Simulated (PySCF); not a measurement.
Field gradients from PBE0/pcSseg-1 densities (PySCF, non-relativistic) at GFN2-xTB geometries, isolated species, one conformer each; χzz is the principal value of largest magnitude, with Q(14N) = 0.02044 b, Q(17O) = −0.0256 b, Q(35Cl) = −0.0817 b. Where η is near 1, a small change in the tensor can flip the sign of χzz. GFN2-xTB bond lengths can be off by several hundredths of an ångström, more for odd bonds, and the gradients follow them. A larger basis could move these couplings by a tenth or more.

Question: Rank these 14N sites by the size of the quadrupole coupling, smallest first.
A. The silicon-bound nitrogen of `CN[SiH2][SiH2][SiH3]`
B. N3 (hydrazine nitrogen) in `[CH2:1]=[CH:2][N:3]1[CH2:4][CH2:5][CH2:6][N:7]1[SiH3:8]`
C. N6 (pyrrole-type nitrogen) in `[CH3:1][O:2][c:3]1[cH:4][n:5][n:6]([CH3:7])[n:8]1`
D. The nitrogen bonded to C of `C#C[C-](C#N)C(F)(F)F`
E. N7 (silicon-bound nitrogen) in `[CH3:1][S:2][Si@:3]([C:4]#[N:5])([SiH2:6][NH2:7])[SiH2:8][C:9]#[N:10]`
F. N4 (silicon-bound nitrogen) in `[CH2:1]=[N:2][SiH2:3][N:4]1[CH2:5][CH2:6][CH2:7][CH2:8]1`

Answer: D (3.583 MHz), C (4.110 MHz), E (4.441 MHz), A (5.202 MHz), F (5.743 MHz), B (6.647 MHz).

Question: Rank these 17O sites by the size of the quadrupole coupling, smallest first.
A. O8 (carbonyl oxygen) in `[CH3:1][CH2:2][C@H:3]([CH2:4][O:5][CH3:6])[C:7](=[O:8])[Cl:9]`
B. O5 (ether oxygen) in `[CH3:1][CH2:2][C@@:3]([CH3:4])([O:5][CH3:6])[C:7](=[O:8])[Cl:9]`
C. The silyl ether oxygen of `CO[Si@@H]([SiH3])C#N`
D. O5 (carboxylate oxygen) in `[CH2:1]=[C:2]([Cl:3])[C:4](=[O:5])[O-:6]`
E. The ether oxygen of `C=C(Cl)O[C@H](C)SCC`

Answer: D (8.677 MHz), A (9.502 MHz), C (10.35 MHz), E (11.47 MHz), B (12.28 MHz).

Question: Rank these 35Cl sites by the size of the quadrupole coupling, smallest first.
A. The chlorine bonded to C of `CC[C@@](C)(OC)C(=O)Cl`
B. The vinyl chlorine of `C=C(Cl)O[C@H](C)SCC`
C. The vinyl chlorine of `C=C(Cl)C(=O)[O-]`

Answer: A (62.13 MHz), C (66.91 MHz), B (72.05 MHz).

All sites together:

```tsv
nucleus	site	Vzz (au)	η	χzz (MHz)
14N	N7 (silicon-bound nitrogen) in [CH3:1][S:2][Si@:3]([C:4]#[N:5])([SiH2:6][NH2:7])[SiH2:8][C:9]#[N:10]	-0.925	0.27	-4.441
14N	N6 (pyrrole-type nitrogen) in [CH3:1][O:2][c:3]1[cH:4][n:5][n:6]([CH3:7])[n:8]1	-0.856	0.40	-4.110
14N	N4 (silicon-bound nitrogen) in [CH2:1]=[N:2][SiH2:3][N:4]1[CH2:5][CH2:6][CH2:7][CH2:8]1	-1.196	0.35	-5.743
14N	N3 (hydrazine nitrogen) in [CH2:1]=[CH:2][N:3]1[CH2:4][CH2:5][CH2:6][N:7]1[SiH3:8]	-1.384	0.41	-6.647
14N	the nitrogen bonded to C of C#C[C-](C#N)C(F)(F)F	0.746	0.92	3.583
14N	the silicon-bound nitrogen of CN[SiH2][SiH2][SiH3]	-1.083	0.31	-5.202
17O	O8 (carbonyl oxygen) in [CH3:1][CH2:2][C@H:3]([CH2:4][O:5][CH3:6])[C:7](=[O:8])[Cl:9]	-1.580	0.46	9.502
17O	the silyl ether oxygen of CO[Si@@H]([SiH3])C#N	1.721	0.32	-10.35
17O	O5 (carboxylate oxygen) in [CH2:1]=[C:2]([Cl:3])[C:4](=[O:5])[O-:6]	-1.442	0.26	8.677
17O	the ether oxygen of C=C(Cl)O[C@H](C)SCC	1.906	0.77	-11.47
17O	O5 (ether oxygen) in [CH3:1][CH2:2][C@@:3]([CH3:4])([O:5][CH3:6])[C:7](=[O:8])[Cl:9]	2.042	0.96	-12.28
35Cl	the chlorine bonded to C of CC[C@@](C)(OC)C(=O)Cl	3.237	0.36	-62.13
35Cl	the vinyl chlorine of C=C(Cl)C(=O)[O-]	3.485	0.18	-66.91
35Cl	the vinyl chlorine of C=C(Cl)O[C@H](C)SCC	3.753	0.07	-72.05
```

Timing: 11 timed runs behind this (PBE0/pcSseg-1 NMR shielding; inputs of 8 to 20 atoms) took 14 s to 2.2 min of wall time each (median 34 s), on one thread of various AMD EPYC, Arm Neoverse and Intel Xeon processors (where recorded). Some hosts were shared, so the times are rough.
